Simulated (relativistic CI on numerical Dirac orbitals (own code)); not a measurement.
# U XLII: computed level list

Method of calculation: Dirac-Coulomb-Breit CI, KLI orbitals optimised for each configuration, QED by a radiative potential, unscaled Slater integrals (own radial code, finite nucleus).

Configuration list (outside the closed core [Ar] 3d10): 4s²4p⁶4d¹⁰4f⁵, 4s²4p⁶4d⁹4f⁶, 4s²4p⁶4d¹⁰4f⁴5s, 4s²4p⁵4d¹⁰4f⁶, 4s²4p⁶4d¹⁰4f⁴5p, 4s²4p⁶4d¹⁰4f³5s², 4s²4p⁶4d¹⁰4f³5s5p, 4s4p⁶4d¹⁰4f⁶, 4s²4p⁶4d¹⁰4f⁴5d, 4s²4p⁶4d¹⁰4f³5p², 4s²4p⁶4d¹⁰4f³5s5d, 4p⁶4d¹⁰4f⁷, 4s²4p⁶4d¹⁰4f⁴6p. Levels of other configurations are missing.

| No. | Configuration | Term | J | E (cm⁻¹) | % | Next component (%) | Landé g |
| --- | --- | --- | --- | --- | --- | --- | --- |
| 41 | 4s²4p⁶4d¹⁰4f⁵ | ⁴G° | 5/2 | 277647 | 35 | 30 ⁶P° | 1.157 |
| 42 | 4s²4p⁶4d¹⁰4f⁵ | ⁴G° | 7/2 | 282308 | 26 | 18 ⁴H° | 1.079 |
| 43 | 4s²4p⁶4d¹⁰4f⁵ | ²H° | 11/2 | 284889 | 46 | 18 ⁴I° | 1.027 |
| 44 | 4s²4p⁶4d¹⁰4f⁵ | ²D° | 3/2 | 287864 | 24 | 19 ⁶P° | 1.312 |
| 45 | 4s²4p⁶4d¹⁰4f⁵ | ⁴F° | 7/2 | 289368 | 17 | 16 ²G° | 1.116 |
| 46 | 4s²4p⁶4d¹⁰4f⁵ | ⁴I° | 11/2 | 293071 | 37 | 17 ⁴H° | 1.042 |
| 47 | 4s²4p⁶4d¹⁰4f⁵ | ⁴F° | 9/2 | 294356 | 27 | 18 ⁴I° | 1.044 |
| 48 | 4s²4p⁶4d¹⁰4f⁵ | ⁴F° | 5/2 | 299456 | 34 | 32 ²D° | 1.193 |
| 49 | 4s²4p⁶4d¹⁰4f⁵ | ⁴G° | 7/2 | 300169 | 30 | 16 ²F° | 1.111 |
| 50 | 4s²4p⁶4d¹⁰4f⁵ | ⁶H° | 13/2 | 302345 | 31 | 23 ⁴L° | 1.067 |
| 51 | 4s²4p⁶4d¹⁰4f⁵ | ⁶H° | 15/2 | 304791 | 31 | 24 ²K° | 1.081 |
| 52 | 4s²4p⁶4d¹⁰4f⁵ | ²K° | 13/2 | 307052 | 24 | 22 ⁴H° | 1.060 |
| 53 | 4s²4p⁶4d¹⁰4f⁵ | ²H° | 11/2 | 311380 | 29 | 21 ⁴I° | 1.056 |
| 54 | 4s²4p⁶4d¹⁰4f⁵ | ⁴D° | 3/2 | 314787 | 43 | 15 ²P° | 1.198 |
| 55 | 4s²4p⁶4d¹⁰4f⁵ | ⁴G° | 9/2 | 321784 | 31 | 20 ²H° | 1.052 |
| 56 | 4s²4p⁶4d¹⁰4f⁵ | ⁴K° | 17/2 | 322404 | 53 | 30 ⁴M° | 1.086 |
| 57 | 4s²4p⁶4d¹⁰4f⁵ | ⁴G° | 5/2 | 323630 | 45 | 29 ⁴F° | 0.835 |
| 58 | 4s²4p⁶4d¹⁰4f⁵ | ⁴P° | 1/2 | 324166 | 63 | 26 ⁴D° | 1.711 |
| 59 | 4s²4p⁶4d¹⁰4f⁵ | ⁴H° | 7/2 | 326720 | 28 | 16 ²F° | 1.053 |
| 60 | 4s²4p⁶4d¹⁰4f⁵ | ⁴M° | 19/2 | 333091 | 56 | 29 ²M° | 1.041 |
| 61 | 4s²4p⁶4d¹⁰4f⁵ | ²G° | 9/2 | 335576 | 30 | 26 ⁴H° | 1.077 |
| 62 | 4s²4p⁶4d¹⁰4f⁵ | ⁴K° | 15/2 | 336972 | 53 | 24 ⁴L° | 1.053 |
| 63 | 4s²4p⁶4d¹⁰4f⁵ | ⁴F° | 7/2 | 336975 | 23 | 20 ⁴H° | 1.149 |
| 64 | 4s²4p⁶4d¹⁰4f⁵ | ⁴G° | 11/2 | 342052 | 20 | 17 ⁴I° | 1.105 |
| 65 | 4s²4p⁶4d¹⁰4f⁵ | ⁴I° | 9/2 | 343659 | 22 | 19 ⁴F° | 1.061 |
| 66 | 4s²4p⁶4d¹⁰4f⁵ | ⁴M° | 21/2 | 344641 | 51 | 49 ²O° | 1.045 |
| 67 | 4s²4p⁶4d¹⁰4f⁵ | ⁴H° | 13/2 | 345588 | 34 | 25 ²K° | 1.067 |
| 68 | 4s²4p⁶4d¹⁰4f⁵ | ⁴L° | 19/2 | 346100 | 53 | 39 ²N° | 1.064 |
| 69 | 4s²4p⁶4d¹⁰4f⁵ | ⁴P° | 1/2 | 350315 | 56 | 30 ⁴D° | 1.493 |
| 70 | 4s²4p⁶4d¹⁰4f⁵ | ²M° | 17/2 | 352093 | 40 | 26 ⁴L° | 1.032 |
| 71 | 4s²4p⁶4d¹⁰4f⁵ | ⁴D° | 3/2 | 352743 | 28 | 25 ⁴F° | 1.089 |
| 72 | 4s²4p⁶4d¹⁰4f⁵ | ²F° | 5/2 | 357198 | 24 | 20 ⁴D° | 1.012 |
| 73 | 4s²4p⁶4d¹⁰4f⁵ | ⁴D° | 7/2 | 357716 | 27 | 16 ⁴F° | 1.128 |
| 74 | 4s²4p⁶4d¹⁰4f⁵ | ⁴G° | 9/2 | 359611 | 30 | 21 ²H° | 1.057 |
| 75 | 4s²4p⁶4d¹⁰4f⁵ | ⁴H° | 11/2 | 359962 | 31 | 24 ⁴G° | 1.069 |
| 76 | 4s²4p⁶4d¹⁰4f⁵ | ²K° | 13/2 | 366016 | 42 | 27 ⁴H° | 1.055 |
| 77 | 4s²4p⁶4d¹⁰4f⁵ | ²L° | 17/2 | 366068 | 46 | 27 ⁴K° | 1.055 |
| 78 | 4s²4p⁶4d¹⁰4f⁵ | ⁴P° | 5/2 | 366963 | 23 | 22 ⁴F° | 1.319 |
| 79 | 4s²4p⁶4d¹⁰4f⁵ | ²H° | 11/2 | 370425 | 22 | 21 ⁴I° | 1.065 |
| 80 | 4s²4p⁶4d¹⁰4f⁵ | ⁴H° | 7/2 | 370838 | 37 | 30 ⁴F° | 0.959 |
| 81 | 4s²4p⁶4d¹⁰4f⁵ | ⁴I° | 15/2 | 371324 | 43 | 31 ²L° | 1.083 |
| 82 | 4s²4p⁶4d¹⁰4f⁵ | ⁴G° | 5/2 | 375263 | 28 | 25 ⁴D° | 1.114 |
| 83 | 4s²4p⁶4d¹⁰4f⁵ | ²O° | 23/2 | 376347 | 100 |  | 1.038 |
| 84 | 4s²4p⁶4d¹⁰4f⁵ | ²H° | 11/2 | 377267 | 36 | 22 ⁴G° | 1.086 |
| 85 | 4s²4p⁶4d¹⁰4f⁵ | ²I° | 13/2 | 378042 | 29 | 26 ⁴I° | 1.095 |

Energies count from the lowest computed level; ° marks odd parity.

The mean weight of the leading LS term, summed over parents, in these 45 levels is 36 %, and that of the leading jj configuration (from the same eigenvectors) 71 %, so the LS labels are nominal.

At this charge energies of transitions that change n are usually good to better than 1 %, and those within a shell (Δn = 0) to a few per cent.

LS names give the leading component of a level, which can be under half, so a name can repeat, a term be missing and a line seem to break the LS rules.

The calculation behind this took 21 s (wall time) on one thread (processor not recorded).
